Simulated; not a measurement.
Coulomb parameter of the 5f shell of the plutonium ion Pu2+ in the model configuration [Rn] 5f4 6d2, as a second difference U = [E(n + 1) + E(n - 1) - 2 E(n)] / (1)^2 with all orbitals relaxed. "Bare": the charge of the atom changes with n. "Screened": the 6d shell takes up the change at fixed total charge, which measures U(5f,5f) + U(6d,6d) - 2 U(5f,6d). Calculated with a radial shooting solver on a logarithmic mesh with Libxc functionals: scalar-relativistic Kohn-Sham, PBE, spin-unpolarised, spherical densities, finite nucleus; Fermi nuclear charge, rms radius 5.8948 fm.

start: configuration [Rn] 5f4 6d2; E - E(n) (eV) 0.000
bare +1: configuration [Rn] 5f5 6d2; E - E(n) (eV) -16.099
bare -1: configuration [Rn] 5f3 6d2; E - E(n) (eV) 29.209
screened +1: configuration [Rn] 5f5 6d1; E - E(n) (eV) -5.452
screened -1: configuration [Rn] 5f3 6d3; E - E(n) (eV) 7.981

U(bare) = 13.109 eV, U(screened by 6d) = 2.530 eV, against the Slater integral F0(5f,5f) = 19.655 eV with frozen orbitals.

Run times: 5 timed runs behind this took 0.13 to 0.14 s of wall time each (median 0.13 s), on one thread (processor not recorded).
